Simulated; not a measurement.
Program: an electronic-structure code. Geometries: PBE0-D4/def2-TZVP. ΔE: electronic, gas phase. CBS: MP2 limit from def2 TZ/QZ plus the TZ coupled-cluster correction, frozen cores. DFT in def2-TZVPP. B3LYP here is the variant with VWN-RPA as its local correlation; programs differ in this. def2 core potentials past Kr. For Sn outer-core shells are correlated without core-valence functions, which leaves a few kJ/mol of doubt a bond. One conformer a species, not always the lowest.

Consider the formal exchange of groups at a B–Sn bond: `[BH2][SnH2][AlH][CH3]` + `C=C1C[SiH2]1` → `B[SiH]1CC1=C` + `[CH3][AlH][SnH3]`.

```json
{"level": "B3LYP-D4", "ΔE (kJ/mol)": "-7.9"}
{"level": "ωB97X-V", "ΔE (kJ/mol)": "-3.2"}
{"level": "ωB97M-V", "ΔE (kJ/mol)": "-2.4"}
{"level": "B2PLYP", "ΔE (kJ/mol)": "-3.7"}
{"level": "B3LYP", "ΔE (kJ/mol)": "-6.9"}
{"level": "SCS-MP2/def2-TZVPP", "ΔE (kJ/mol)": "3.4"}
{"level": "SCS-MP2/def2-QZVPP", "ΔE (kJ/mol)": "5.2"}
{"level": "CCSD/CBS(def2)", "ΔE (kJ/mol)": "4.4"}
```

**Question.** What does CCSD(T)/CBS give? (An estimate is asked.)

**Answer.** The calculation gave: +1.7 kJ/mol. The listed levels differ from it by -9.6, -4.9, -4.1, -5.4, -8.6, 1.7, 3.5, 2.7 kJ/mol.

Largest T1 diagnostic among the species: 0.016.

From PBE to PBE0 (25 % exact exchange), in def2-TZVPP and without D4, ΔE moves by +5.6 kJ/mol.

CCSD(T)/CBS has its own doubt, a few kJ/mol and more with outer-core shells, so smaller differences from it don't rank the levels.

Wall-clock times of runs on species here (10 to 12 atoms): PBE0-D4/def2-TZVPP single point (4 runs), 1.6 to 3.6 s each; wB97M-V/def2-TZVPP single point (4 runs), 6 to 16 s each; MP2/def2-QZVPP single point (4 runs), 14 to 24 s each; PBE0-D4/def2-TZVP vibrational analysis (3 runs), 87 s to 2.6 min each. They ran on 2 to 4 threads of Arm Neoverse V2 or Intel Xeon Platinum 8581C. The hosts were shared with other jobs. The program was a development build.
